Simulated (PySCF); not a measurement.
Match the calculated data to a structure.

| technique | computed result |
| --- | --- |
| Dipole | 0.77 D [CAM-B3LYP/def2-SVPD] |
| Polarisability | 61.1 au [CAM-B3LYP/def2-SVPD] |
| UV, first state | lowest singlet excitation: 7.54 eV (164 nm, f = 0.001) [TDDFT CAM-B3LYP/def2-SVPD] |
| Rotational structure | rotational constants A, B, C: 7.820, 2.394, 2.139 GHz [PBE0-D3(BJ)/def2-SVP] |
| UV, strongest line | among the 6 lowest singlet transitions: S4 at 8.35 eV (149 nm, f = 0.053) [TDDFT CAM-B3LYP/def2-SVPD] |

Electronic properties: PySCF, gas phase, density fitting. Levels stand in brackets. Geometry: PBE0-D3(BJ)/def2-SVP, one conformer, isolated molecule.

Question: Which candidate is it?
A. `COCO[SiH3]`
B. `[H][Si]([H])(OC)OC`
C. `CC[SiH](O)O`

Answer: A. It is `COCO[SiH3]`. Numbering: `[CH3:1][O:2][CH2:3][O:4][SiH3:5]`. Its formula, C2H8O2Si, gives 0 degrees of unsaturation, so no ring and no π bond. The optimised geometry has point group C1 and is an asymmetric top.

The others, at the same levels:
- `[H][Si]([H])(OC)OC` fails: its computed lowest singlet excitation is 7.19 eV (172 nm, f = 0.000) (against 7.54 eV), rotational constant A is 17.743 GHz (against 7.820 GHz) and smallest rotational constant is 1.684 GHz (against 2.139 GHz).
- `CC[SiH](O)O` fails: its computed lowest singlet excitation is 7.33 eV (169 nm, f = 0.014) (against 7.54 eV), static isotropic polarisability is 58.5 au (against 61.1 au) and rotational constant A is 5.110 GHz (against 7.820 GHz).

Each candidate is one conformer, not necessarily the lowest. Dipoles, sizes and rotational constants follow the conformer. The torsions of the flexible species, by atom-mapped SMILES:
- `[CH3:1][O:2][CH2:3][O:4][SiH3:5]`: C1–O2–C3–O4 -71°, O2–C3–O4–Si5 -52°
- `[CH3:1][CH2:2][SiH:3]([OH:4])[OH:5]`: C1–C2–Si3–O4 58°, H–O4–Si3–C2 103°, H–O5–Si3–C2 164°

Wall time of the runs with 13 atoms in the input: TDDFT CAM-B3LYP/def2-SVPD (3 runs), 27 to 62 s each; PBE0-D3(BJ)/def2-SVP geometry optimisation (3 runs), 30 s to 2.4 min each. They ran on one thread of various Arm Neoverse and Intel Xeon processors. The times give a sense of scale, and aren't a controlled comparison. The hosts were shared, so the times are rough.
